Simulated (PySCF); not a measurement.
Lowest empty level (eV) of eight silicon and germanium compounds: PBE beside B3LYP, computed with PySCF for isolated molecules in the bases named; differences from unrounded values. The eight are the first of their class met in an unordered collection, after screening for sound electronic states; none was chosen by its value. Each molecule has one DFT geometry for both levels.

```csv
molecule,basis,B3LYP,PBE,difference
"C3H6OSi, SMILES O=C1CC[SiH2]1",def2-TZVP,-1.78,-2.63,-0.85
"CH₈FNSi₂, SMILES N[SiH2][SiH2]CF",def2-TZVP,-0.50,-1.12,-0.62
"1-silylprop-2-en-1-one (C3H6OSi), SMILES C=CC([SiH3])=O",def2-TZVP,-2.54,-3.32,-0.78
"ClGeH5OSi, SMILES [O]([SiH2]Cl)[GeH3]",def2-TZVP,-0.43,-1.11,-0.68
"Ge(F)(Br)(OH)2 (BrFGeH2O2), SMILES [F][Ge]([OH])([OH])[Br]",def2-TZVP,-1.73,-2.37,-0.64
"1,3-disilinane (C4H12Si2), SMILES C1C[SiH2]C[SiH2]C1",def2-TZVP,0.45,-0.13,-0.58
"C4H12Si2, SMILES C1[C@@H](CC)[SiH2][SiH2]1",def2-TZVP,-0.11,-0.73,-0.62
"C2H5FN2Si, SMILES N[Si@@H]1C=N[C@@H]1F",def2-TZVP,-1.35,-2.21,-0.86
```

PBE lies below B3LYP in 8 and above it in 0 of the eight; the mean signed difference is -0.70 and the largest -0.86 eV.
